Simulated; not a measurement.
Problem. Valence configurations of At I. Calculated with a radial shooting solver on a logarithmic mesh with Libxc functionals: Dirac Kohn-Sham, PBEsol, spin-unpolarised, spherical densities, finite nucleus; open shells fill j = l - 1/2 first; Fermi nuclear charge, rms radius 5.5391 fm. Order these by energy: [Xe] 4f14 5d9 6s2 6p6; [Xe] 4f14 5d9.5 6s2 6p5.5; [Xe] 4f13.5 5d10 6s2 6p5.5; [Xe] 4f14 5d10 6s1 6p6; [Xe] 4f13 5d10 6s2 6p6; [Hg] 6p5.

Solution. From the lowest, in eV above it: [Hg] 6p5 0.000; [Xe] 4f14 5d10 6s1 6p6 13.508; [Xe] 4f14 5d9.5 6s2 6p5.5 16.324; [Xe] 4f14 5d9 6s2 6p6 33.576; [Xe] 4f13.5 5d10 6s2 6p5.5 94.899; [Xe] 4f13 5d10 6s2 6p6 194.93. NIST lists [Hg] 6p5 as the ground configuration; this level of theory agrees among the configurations tried. The energies are those of spherical spin-averaged densities, not of single terms.

Time and hardware: 6 timed runs behind this took 0.22 s of wall time each, on one thread of Arm Neoverse N1. The hosts were shared with other jobs, which can slow a run.
